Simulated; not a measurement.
Consider the cleavage of the Al–B bond: `C[SiH2][B]([AlH2])[SiH3]` + HCl → `[AlH2][Cl]` + `C[SiH2]B[SiH3]`.

Isolated molecules relaxed with PBE0-D4/def2-TZVP; ΔE leaves out vibrations. CCSD(T)/CBS adds triple-zeta CCSD(T) − MP2 to the extrapolated MP2 energy (def2 sets, frozen cores). This one scheme is used for every species. Functionals use def2-TZVPP. One conformer a species, not always the lowest.

`C[SiH2][B]([AlH2])[SiH3]`:

Cartesian coordinates in Å:
```
C -2.231 -0.177 -0.539
Si -0.537 -0.766 -1.126
B 0.749 -0.113 0.266
Al 1.371 -1.310 1.861
Si 1.340 1.775 0.001
H -2.998 -0.498 -1.247
H -2.262 0.913 -0.472
H -2.477 -0.590 0.441
H -0.568 -2.249 -1.291
H -0.247 -0.187 -2.472
H 2.739 -2.121 1.796
H 0.452 -1.435 3.156
H 0.368 2.625 -0.746
H 1.745 2.518 1.228
H 2.557 1.614 -0.854
```

HCl:

Cartesian coordinates in Å:
```
Cl 0.318 0.414 0.370
H -0.318 -0.414 -0.370
```

`[AlH2][Cl]`:

Z-matrix (Å, degrees):
```
Al
Cl 1 2.097
H 1 1.575 2 117.5
H 1 1.575 2 117.5 3 -180.0
```

`C[SiH2]B[SiH3]`:

Cartesian coordinates in Å:
```
C -0.021 -0.747 1.802
Si 0.272 -1.411 0.072
B -0.059 -0.106 -1.414
Si -0.171 1.875 -1.126
H 0.567 0.157 1.974
H -1.074 -0.497 1.948
H 0.257 -1.485 2.558
H -0.490 -2.680 -0.121
H 1.723 -1.748 -0.099
H -0.200 -0.535 -2.524
H -1.612 2.118 -0.806
H 0.184 2.712 -2.305
H 0.624 2.348 0.042
```

Question: Is it downhill or uphill in electronic energy at CCSD(T)/CBS, and by how much? (Best estimate.)

Answer: Computed: Downhill: ΔE = -167.6 kJ/mol.

Question: What do these levels give: PBE-D4, HF/def2-TZVPP, MP2/def2-TZVPP, CCSD/def2-TZVPP, HF/def2-QZVPP, MP2/def2-QZVPP? (Estimate.)

Answer: Computed: PBE-D4 -150.7, HF/def2-TZVPP -194.7, MP2/def2-TZVPP -173.5, CCSD/def2-TZVPP -169.0, HF/def2-QZVPP -195.0, MP2/def2-QZVPP -175.1 kJ/mol.

Largest T1 diagnostic among the species: 0.014.

The D4 term adds +7.9 kJ/mol with B3LYP and +4.7 kJ/mol with PBE0; it sums over pairs of atoms, weighted by their polarisabilities, and B3LYP, whose exchange is more repulsive, gets the larger term. From PBE to PBE0 (25 % exact exchange), in def2-TZVPP and without D4, ΔE moves by −7.0 kJ/mol.

B3LYP here is the variant with VWN-RPA as its local correlation; programs differ in this.

Wall-clock times of runs on species here (2 to 15 atoms): PBE-D4/def2-TZVPP single point (4 runs), 0.25 to 4.4 s each on 2 to 4 threads; PBE0-D4/def2-TZVP vibrational analysis (2 runs), 1.5 to 2.9 s each on 2 to 4 threads; CCSD(T)/def2-QZVPP single point (2 runs), 0.95 to 4.3 s each on 2 to 4 threads; PBE0-D4/def2-TZVP relaxation (4 runs), 0.65 s to 2.1 min each on 2 to 4 threads; MP2/def2-QZVPP single point (2 runs), 40 to 43 s each on 4 threads; CCSD(T)/def2-TZVPP single point (4 runs), 0.25 s to 19 min each on 2 to 4 threads. They ran on various Arm Neoverse processors (where recorded). Some hosts were shared, and the program was a development build.
